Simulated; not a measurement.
Species: Mt I. Configuration: [Rn] 5f14 6d7 7s1 6f1 (a chosen configuration; the ground configuration is not known). Calculated with a radial shooting solver on a logarithmic mesh with Libxc functionals: Dirac Kohn-Sham, PBE, spin-unpolarised, spherical densities, finite nucleus; open shells fill j = l - 1/2 first; Fermi nuclear charge, rms radius 6.02 fm (estimated from 0.836 A^(1/3) + 0.57 fm).

Normalised radial functions P(r) = r R(r) (large component), r in bohr:

r           6p3/2    6d3/2    6f7/2
0.002932   0.0170   0.0007   0.0000
0.003524   0.0231   0.0010   0.0000
0.004236   0.0311   0.0015   0.0000
0.005091   0.0414   0.0023   0.0000
0.00612    0.0547   0.0035   0.0000
0.007356   0.0713   0.0052   0.0000
0.008913   0.0924   0.0080   0.0000
0.01071    0.1162   0.0120   0.0000
0.01288    0.1425   0.0180   0.0000
0.01548    0.1694   0.0265   0.0000
0.01861    0.1933   0.0386   0.0000
0.02237    0.2088   0.0551   0.0000
0.02688    0.2088   0.0769   0.0000
0.03232    0.1850   0.1038   0.0001
0.03884    0.1306   0.1347   0.0001
0.04669    0.0434   0.1657   0.0002
0.05612   -0.0690   0.1899   0.0003
0.068     -0.1893   0.1968   0.0005
0.08174   -0.2702   0.1731   0.0007
0.09825   -0.2749   0.1102   0.0010
0.1181    -0.1751   0.0082   0.0013
0.142      0.0186  -0.1155   0.0016
0.1706     0.2404  -0.2237   0.0017
0.2051     0.3813  -0.2677   0.0016
0.2465     0.3402  -0.2085   0.0012
0.2963     0.0944  -0.0444   0.0003
0.3562    -0.2566   0.1731  -0.0008
0.4316    -0.5281   0.3552  -0.0019
0.5188    -0.5170   0.3900  -0.0026
0.6236    -0.2007   0.2472  -0.0028
0.7496     0.2920  -0.0347  -0.0024
0.901      0.7509  -0.3628  -0.0014
1.083      1.0085  -0.6385   0.0000
1.302      1.0146  -0.7976   0.0018
1.565      0.8304  -0.8244   0.0038
1.881      0.5687  -0.7436   0.0062
2.261      0.3279  -0.5986   0.0094
2.718      0.1577  -0.4326   0.0137
3.293      0.0592  -0.2733   0.0202
3.958      0.0183  -0.1553   0.0293
4.758      0.0043  -0.0767   0.0424
5.719      0.0007  -0.0319   0.0609
6.874      0.0001  -0.0108   0.0868
8.263      0.0000  -0.0029   0.1250
9.932      0.0000  -0.0006   0.1739
11.94      0.0000  -0.0001   0.2277
14.35      0.0000  0.0000   0.2710
17.25      0.0000  0.0000   0.2820
20.9       0.0000  0.0000   0.2335
25.12      0.0000  0.0000   0.1423
30.2       0.0000  0.0000   0.0677
36.3       0.0000  0.0000   0.0241
43.63      0.0000  0.0000   0.0063
52.45      0.0000  0.0000   0.0012

6p3/2: eigenvalue -50.065 eV, 4 radial nodes at r = 0.0503, 0.140, 0.312, 0.675 bohr, <r> = 1.33 bohr, 90 % of the charge inside 1.91 bohr. 6d3/2: eigenvalue -13.529 eV, 3 radial nodes at r = 0.120, 0.308, 0.735 bohr, <r> = 1.84 bohr, 90 % of the charge inside 2.80 bohr. 6f7/2 (empty): eigenvalue -0.433 eV, 2 radial nodes at r = 0.314, 1.08 bohr, <r> = 17.2 bohr, 90 % of the charge inside 23.8 bohr.

The run behind this took 0.33 s (wall time) on one thread (processor not recorded).
